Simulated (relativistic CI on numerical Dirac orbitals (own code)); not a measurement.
**Inner-shell lines of Ho⁵⁴⁺**

These numbers are calculated, not measured: Dirac-Coulomb-Breit CI, orbitals from a KLI potential per configuration, model QED (radiative potential, 1s self-energy scaled to tabulated hydrogen-like ionisation energies), unscaled Slater integrals (own radial code, finite nucleus).

CI space (outside the closed core 1s2 2p6): 2s2 3s2 3p, 2s 3s2 3p2, 2s 3s2 3p 4p, 2s 3s 3p3, 2s 3s 3p2 4p, 2s2 3s 3p2. Levels of other configurations are missing.

The table holds the strongest lines. The upper levels have an inner-shell vacancy. Auger decay, open to those above the ionisation limit, is not computed, and radiative decays to configurations outside the model are missing too. Absolute energies can be off by a few tenths of a per cent, so close lines can change order. LS names give the leading component, which can be well under half, for lower levels too. Brackets number the levels in order of energy.

| λ (Å) | Upper | Lower | A (s⁻¹) | gA (s⁻¹) |
| --- | --- | --- | --- | --- |
| 1.54233 | 2s 3s 3p3 4P°_5/2 [16] | 2s2 3s 3p2 2D_5/2 [5] | 1.32e+14 | 7.95e+14 |
| 1.54003 | 2s 3s 3p3 2P°_1/2 [18] | 2s2 3s 3p2 2D_3/2 [6] | 2.82e+14 | 5.64e+14 |
| 1.53972 | 2s 3s 3p3 4D°_7/2 [25] | 2s2 3s 3p2 4P_5/2 [8] | 2.09e+14 | 1.68e+15 |
| 1.53964 | 2s 3s2 3p2 2P_1/2 [13] | 2s2 3s2 3p 2P°_3/2 [3] | 2.32e+14 | 4.64e+14 |
| 1.53903 | 2s 3s2 3p2 2D_5/2 [14] | 2s2 3s2 3p 2P°_3/2 [3] | 2.23e+14 | 1.34e+15 |
| 1.53882 | 2s 3s2 3p2 4P_1/2 [11] | 2s2 3s2 3p 2P°_1/2 [1] | 3.43e+14 | 6.86e+14 |
| 1.53875 | 2s 3s 3p3 2P°_3/2 [17] | 2s2 3s 3p2 2D_5/2 [5] | 2.34e+14 | 9.37e+14 |
| 1.53869 | 2s 3s 3p3 4P°_5/2 [16] | 2s2 3s 3p2 4P_3/2 [4] | 1.67e+14 | 1.00e+15 |
| 1.53812 | 2s 3s2 3p2 2D_3/2 [15] | 2s2 3s2 3p 2P°_3/2 [3] | 1.35e+14 | 5.40e+14 |
| 1.53801 | 2s 3s 3p3 2D°_5/2 [32] | 2s2 3s 3p2 2P_3/2 [10] | 1.97e+14 | 1.18e+15 |
| 1.53771 | 2s 3s 3p3 2P°_3/2 [19] | 2s2 3s 3p2 2D_3/2 [6] | 1.73e+14 | 6.92e+14 |
| 1.49937 | 2s 3s 3p3 6S°_5/2 [23] | 2s2 3s 3p2 4P_3/2 [4] | 1.09e+14 | 6.54e+14 |
| 1.49897 | 2s 3s 3p3 4D°_7/2 [25] | 2s2 3s 3p2 2D_5/2 [5] | 1.13e+14 | 9.01e+14 |
| 1.49796 | 2s 3s 3p3 2P°_3/2 [17] | 2s2 3s 3p2 4P_1/2 [2] | 3.49e+14 | 1.39e+15 |
| 1.49716 | 2s 3s2 3p2 2P_1/2 [13] | 2s2 3s2 3p 2P°_1/2 [1] | 3.65e+14 | 7.30e+14 |
| 1.49714 | 2s 3s 3p3 2S°_1/2 [29] | 2s2 3s 3p2 2D_3/2 [6] | 2.31e+14 | 4.62e+14 |
| 1.49687 | 2s 3s2 3p2 4P_5/2 [20] | 2s2 3s2 3p 2P°_3/2 [3] | 9.78e+13 | 5.87e+14 |
| 1.4965 | 2s 3s 3p3 2D°_3/2 [30] | 2s2 3s 3p2 2D_3/2 [6] | 3.32e+14 | 1.33e+15 |
| 1.49604 | 2s 3s 3p3 2P°_1/2 [36] | 2s2 3s 3p2 2P_3/2 [10] | 5.00e+14 | 1.00e+15 |
| 1.49587 | 2s 3s 3p3 4S°_3/2 [24] | 2s2 3s 3p2 4P_3/2 [4] | 4.25e+14 | 1.70e+15 |
| 1.49574 | 2s 3s 3p3 2D°_5/2 [26] | 2s2 3s 3p2 2D_5/2 [5] | 4.21e+14 | 2.53e+15 |
| 1.49572 | 2s 3s2 3p2 2D_3/2 [15] | 2s2 3s2 3p 2P°_1/2 [1] | 3.45e+14 | 1.38e+15 |
| 1.49565 | 2s 3s2 3p2 2P_3/2 [21] | 2s2 3s2 3p 2P°_3/2 [3] | 5.25e+14 | 2.10e+15 |
| 1.4953 | 2s 3s 3p3 4P°_5/2 [34] | 2s2 3s 3p2 4P_5/2 [8] | 2.76e+14 | 1.66e+15 |
| 1.49413 | 2s 3s 3p3 2P°_1/2 [18] | 2s2 3s 3p2 4P_1/2 [2] | 3.21e+14 | 6.43e+14 |
| 1.49282 | 2s 3s 3p3 4P°_3/2 [28] | 2s2 3s 3p2 2D_5/2 [5] | 1.73e+14 | 6.92e+14 |
| 1.4928 | 2s 3s2 3p2 2S_1/2 [22] | 2s2 3s2 3p 2P°_3/2 [3] | 2.71e+14 | 5.41e+14 |
| 1.49232 | 2s 3s 3p3 2P°_3/2 [35] | 2s2 3s 3p2 4P_5/2 [8] | 3.70e+14 | 1.48e+15 |
| 1.49196 | 2s 3s 3p3 4P°_1/2 [27] | 2s2 3s 3p2 4P_3/2 [4] | 2.45e+14 | 4.90e+14 |
| 1.18415 | 2s 3s 3p2 4p 4D°_7/2 [65] | 2s2 3s 3p2 2D_5/2 [5] | 8.07e+13 | 6.46e+14 |
| 1.18125 | 2s 3s2 3p 4p 2D_5/2 [52] | 2s2 3s2 3p 2P°_3/2 [3] | 8.83e+13 | 5.30e+14 |
| 1.173 | 2s 3s 3p2 4p 4D°_5/2 [80] | 2s2 3s 3p2 4P_3/2 [4] | 9.16e+13 | 5.49e+14 |
| 1.17296 | 2s 3s 3p2 4p 4D°_7/2 [86] | 2s2 3s 3p2 2D_5/2 [5] | 8.89e+13 | 7.11e+14 |
| 1.17127 | 2s 3s2 3p 4p 2D_3/2 [44] | 2s2 3s2 3p 2P°_1/2 [1] | 1.49e+14 | 5.95e+14 |
| 1.17106 | 2s 3s2 3p 4p 2D_5/2 [61] | 2s2 3s2 3p 2P°_3/2 [3] | 1.51e+14 | 9.09e+14 |

Timing: the run behind this took 0.37 s on one thread (processor not recorded).
